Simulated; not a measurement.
Results of a calculation; reference values are marked as such.
Task: U12+, 80 electrons, occupied as [Hg] (the NIST ground configuration). Level of theory: non-relativistic Kohn-Sham, PBE, spin-polarised, spherical densities, point nucleus; relativity is left out, which matters for an element this heavy (a radial shooting solver on a logarithmic mesh with Libxc functionals). Some entries of the table are withheld. Estimate them.

orbital,occ.,eigenvalue (Ry),r(max) (bohr)
1s,2,-7396.746,0.01091
2s,2,-1293.749,0.05905
2p,6,-1252.082,0.04570
3s,2,-335.9649,0.1596
3p,6,-315.6029,0.1495
3d,10,-277.5673,0.1166
4s,2,-94.59809,0.3481
4p,6,-85.20684,0.3448
4d,10,-67.70674,0.3322
4f,14,(1),0.2821
5s,2,-30.69873,0.7141
5p,6,-27.02260,(2)
5d,10,-20.54766,0.7859
6s,2,-13.63574,1.405

Result: 
(1) 4f eigenvalue (Ry): -43.49499
(2) 5p r(max) (bohr): 0.7351

Timing: the run behind this needed 0.25 s of wall time on one thread (processor not recorded).
